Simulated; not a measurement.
Results of a calculation; reference values are marked as such.
All-electron atom: Es XXXVIII in [Kr] 4d10 4f14 5s2 (the NIST ground configuration). Level of theory: Dirac Kohn-Sham, LB94 model potential, spin-unpolarised, spherical densities, finite nucleus; Fermi nuclear charge, rms radius 5.85 fm (estimated from 0.836 A^(1/3) + 0.57 fm) (a radial shooting solver on a logarithmic mesh with Libxc functionals).

Radial electron density D(r) = 4 pi r^2 rho(r):

r (bohr),D(r) (e/bohr)
0.001267,45.71
0.00144,52.81
0.001637,60.71
0.00186,69.40
0.002114,78.84
0.002422,89.59
0.002753,100.2
0.003129,111.1
0.003556,121.9
0.004074,132.9
0.00463,142.3
0.005263,150.3
0.005981,156.3
0.006798,159.9
0.007788,160.9
0.008852,159.1
0.01006,155.1
0.01143,149.6
0.0131,143.7
0.01489,139.8
0.01692,139.0
0.01923,142.6
0.02186,151.0
0.02504,164.0
0.02846,177.5
0.03235,188.7
0.03677,194.1
0.04212,191.3
0.04788,181.3
0.05441,168.3
0.06185,158.6
0.07029,157.5
0.08053,167.0
0.09153,180.7
0.104,189.8
0.1182,185.8
0.1355,166.2
0.154,141.8
0.175,124.3
0.1989,120.9
0.226,128.3
0.259,135.1
0.2943,129.0
0.3345,108.4
0.3802,79.82
0.4356,50.41
0.495,29.43
0.5626,15.72
0.6395,7.593
0.7268,3.177
0.8327,1.006
0.9464,0.2585
1.076,0.04803
1.222,0.006121
1.401,0.0004270

D(r) has 4 maxima, at r = 0.00760, 0.0377, 0.107, 0.261 bohr, and minima at 0.0163, 0.0670, 0.193 bohr, inside which lie 2.12, 10.84, 30.74 electrons.

Timing: the run behind this took 0.18 s of wall time on one thread (processor not recorded).
